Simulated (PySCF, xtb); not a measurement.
B(H)2(OH)(HNMe2) (C2H10BNO), SMILES OB.CNC (of its parts, which are bonded in the computed structure), neutral, multiplicity 1.

Harmonic wavenumbers (cm⁻¹) from GFN2-xTB in xtb 6.7.1 at its own minimum, in rising order: 79, 194, 216, 234, 280, 342, 388, 419, 503, 821, 929, 952, 988, 1009, 1017, 1059, 1081, 1125, 1185, 1198, 1226, 1232, 1361, 1405, 1416, 1469, 1478, 1480, 1490, 2390, 2460, 2948, 2951, 3024, 3031, 3041, 3051, 3357, 3668.

Q: What does PBE0-D3(BJ)/def2-SVP run with PySCF 2.14.0 give at its own minimum? (An estimate is asked for; the answer gives what the named calculation found.)

A: 104, 212, 224, 256, 302, 350, 390, 449, 633, 830, 933, 958, 1031, 1048, 1077, 1101, 1141, 1166, 1208, 1246, 1254, 1278, 1408, 1434, 1442, 1467, 1473, 1479, 1489, 2381, 2434, 3061, 3065, 3163, 3168, 3196, 3198, 3524, 3960. Paired by order, the mean absolute difference is 55 cm⁻¹ and the zero-point energies are 80.8 and 83.7 kcal/mol.
